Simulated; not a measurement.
`FC[O][ZnH]` + CH₃OH → `C[O][ZnH]` + `OCF`  (ligand exchange at a Zn–O bond)

Calculated with an electronic-structure code (gas phase, PBE0-D4/def2-TZVP geometries, no zero-point term in ΔE). CCSD(T)/CBS is the MP2 limit (def2-TZVPP, def2-QZVPP) plus CCSD(T) − MP2 in def2-TZVPP, frozen cores. This one scheme is used for every species. Functionals use def2-TZVPP. B3LYP here is the variant with VWN-RPA as its local correlation; programs differ in this. Scalar relativity is left out up to krypton. Each species was taken in one conformer, which may not be the lowest.

| level | ΔE (kJ/mol) |
| --- | --- |
| r2SCAN-D4 | 24.9 |
| ωB97M-V | 26.3 |
| PBE0 | 22.6 |
| B3LYP | 21.1 |
| CCSD/def2-TZVPP | 26.1 |
| CCSD(T)/def2-TZVPP | 26.1 |
| MP2/def2-QZVPP | 23.2 |
| CCSD/CBS(def2) | 25.6 |

(1) What does CCSD(T)/CBS give? (An estimate is asked.)

Largest T1 diagnostic among the species: 0.017.

Answers

(1) The program gave: +25.7 kJ/mol. The listed levels differ from it by -0.8, 0.6, -3.1, -4.6, 0.4, 0.4, -2.5, -0.1 kJ/mol.

Wall times of runs on species here (6 to 7 atoms): PBE0-D4/def2-TZVPP single point (4 runs), 0.9 to 2.3 s each on 2 to 4 threads; CCSD(T)/def2-QZVPP single point, 87 s on 2 threads. They ran on AMD EPYC 7R13 or Arm Neoverse V1 (where recorded). Some hosts were shared with other jobs. The program was a development build.
